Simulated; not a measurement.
Consider the ligand exchange at a Ga–C bond: `[CH3][Ga]([Cl])[c]1ccccc1` + HI → `[CH3][Ga]([Cl])[I]` + benzene.

Computed with an electronic-structure code on PBE0-D4/def2-TZVP structures; ΔE is electronic, products minus reactants. CCSD(T)/CBS is the MP2 limit (def2-TZVPP, def2-QZVPP) plus CCSD(T) − MP2 in def2-TZVPP, frozen cores. def2 core potentials past Kr. For Ga, I outer-core shells are correlated without core-valence functions, which leaves a few kJ/mol of doubt a bond. Scalar relativity is left out up to krypton. Each species was taken in one conformer, which may not be the lowest.

```json
{"species": "`[CH3][Ga]([Cl])[c]1ccccc1`", "CCSD(T)/CBS(def2) energy (Eh)": "-2654.97968"}
{"species": "HI", "CCSD(T)/CBS(def2) energy (Eh)": "-298.03592"}
{"species": "`[CH3][Ga]([Cl])[I]`", "CCSD(T)/CBS(def2) energy (Eh)": "-2721.13977"}
{"species": "`c1ccccc1`", "CCSD(T)/CBS(def2) energy (Eh)": "-231.92526"}
```

**Question.** Work out ΔE.

**Answer.** ΔE = (-2721.13977) + (-231.92526) − (-2654.97968) − (-298.03592) = -0.04943 Eh = -129.8 kJ/mol.

Largest T1 diagnostic among the species: 0.011.

From PBE to PBE0 (25 % exact exchange), in def2-TZVPP and without D4, ΔE moves by −4.7 kJ/mol. In def2-TZVPP, CCSD(T) changes the Hartree–Fock value by +32.1 kJ/mol (the triples alone add +3.5 kJ/mol) and MP2 changes it by +29.1 kJ/mol.

Wall times of runs on species here (2 to 7 atoms): CCSD(T)/def2-QZVPP single point, 2.6 s; PBE0-D4/def2-TZVP vibrational analysis (2 runs), 3.6 s to 4.1 min each. They ran on 2 threads (processor not recorded). The program was a development build.
